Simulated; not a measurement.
Reactions of CH$_{6}$InNSe (`[NH2][InH][CH2][SeH]`).

Gas-phase electronic energies from the program, PBE0-D4/def2-TZVP geometries. CCSD(T)/CBS is the MP2 limit (def2-TZVPP, def2-QZVPP) plus CCSD(T) − MP2 in def2-TZVPP, frozen cores. This one scheme is used for every species, atoms too. For atomizations the MP2-based limit and the directly extrapolated one differ by several kJ/mol either way, and by 10 to 25 for some Ge, Se and Sn compounds, so smaller differences from it don't rank the levels. Functionals use def2-TZVPP. B3LYP here is the variant with VWN-RPA as its local correlation; programs differ in this. No spin–orbit coupling; open shells (•) take unrestricted orbitals. Spin–orbit coupling would lower the free atoms: a little for C; clearly for Se; strongly for In. def2 core potentials past Kr. Bonds to Br, In, Se are less sure, by a few kJ/mol each and by 10 to 20 or more in all where they break to atoms, as the def2 sets lack core-valence functions. Scalar relativity is left out up to krypton. One conformer a species, not always the lowest. Close contacts that the SMILES don't draw, and that count in the energies: Se···Al 2.74 Å in `[OH][Al]([F])[CH2][SeH]`.

```json
{"reaction": "`[NH2][InH][CH2][SeH]` + H₂ → `[NH2][InH2]` + `C[SeH]`", "CCSD(T)/CBS(def2) (kcal/mol)": "?"}
{"reaction": "`[NH2][InH][CH2][SeH]` + H₂O → `[NH2][InH][OH]` + `C[SeH]`", "CCSD(T)/CBS(def2) (kcal/mol)": "-10.5"}
{"reaction": "`[NH2][InH][CH2][SeH]` + CH₄ → `CC[SeH]` + `[NH2][InH2]`", "CCSD(T)/CBS(def2) (kcal/mol)": "8.3"}
{"reaction": "`[NH2][InH][CH2][SeH]` + CH₄ → `C[CH2][InH][NH2]` + H₂Se", "CCSD(T)/CBS(def2) (kcal/mol)": "4.1"}
{"reaction": "`[NH2][InH][CH2][SeH]` → C• + 6 H• + In• + N• + Se•", "CCSD(T)/CBS(def2) (kcal/mol)": "708.7"}
{"reaction": "`[NH2][InH][CH2][SeH]` + `[OH][Al]([F])[Br]` → `[NH2][InH][Br]` + `[OH][Al]([F])[CH2][SeH]`", "CCSD(T)/CBS(def2) (kcal/mol)": "-3.6"}
{"reaction": "`[NH2][InH][CH2][SeH]` + CH₃NH₂ → `N[CH2][InH][NH2]` + `C[SeH]`", "CCSD(T)/CBS(def2) (kcal/mol)": "5.8"}
{"reaction": "`[NH2][InH][CH2][SeH]` + NH₃ → `[NH2][InH][NH2]` + `C[SeH]`", "CCSD(T)/CBS(def2) (kcal/mol)": "-5.2"}
{"reaction": "`[NH2][InH][CH2][SeH]` + CH₃OH → `C[O][InH][NH2]` + `C[SeH]`", "CCSD(T)/CBS(def2) (kcal/mol)": "?"}
{"reaction": "`[NH2][InH][CH2][SeH]` + `O[SiH2]S` → `[NH2][InH][OH]` + `S[SiH2]C[SeH]`", "CCSD(T)/CBS(def2) (kcal/mol)": "?"}
```

**Question.** Fill in the missing values. (An estimate is asked.)

**Answer.** Computed: `[NH2][InH][CH2][SeH]` + H₂ → `[NH2][InH2]` + `C[SeH]`: -6.9 kcal/mol; `[NH2][InH][CH2][SeH]` + CH₃OH → `C[O][InH][NH2]` + `C[SeH]`: -10.1 kcal/mol; `[NH2][InH][CH2][SeH]` + `O[SiH2]S` → `[NH2][InH][OH]` + `S[SiH2]C[SeH]`: +12.4 kcal/mol.

Largest T1 diagnostic: 0.016, for `[NH2][InH][OH]`.

Wall times of runs on species here (2 to 12 atoms): PBE0-D4/def2-TZVPP single point (21 runs), 0.05 to 4.7 s each on 2 to 4 threads; CCSD(T)/def2-QZVPP single point (8 runs), 0.15 to 87 s each on 2 threads, plus one NVIDIA H100 GPU for 2 of the runs; PBE0-D4/def2-TZVP relaxation (21 runs), 0.15 to 69 s each on 2 to 4 threads; MP2/def2-QZVPP single point (13 runs), 4.9 to 30 s each on 2 to 4 threads; CCSD(T)/def2-TZVPP single point (21 runs), 0.1 s to 3.6 min each on 2 to 4 threads, plus one NVIDIA H100 GPU for 2 of the runs; PBE0-D4/def2-TZVP vibrational analysis (19 runs), 0.15 s to 2.6 min each on 2 to 4 threads. They ran on various AMD EPYC, Arm Neoverse and Intel Xeon processors (where recorded). Some hosts and some GPUs were shared, so the times are rough. The program was a development build.
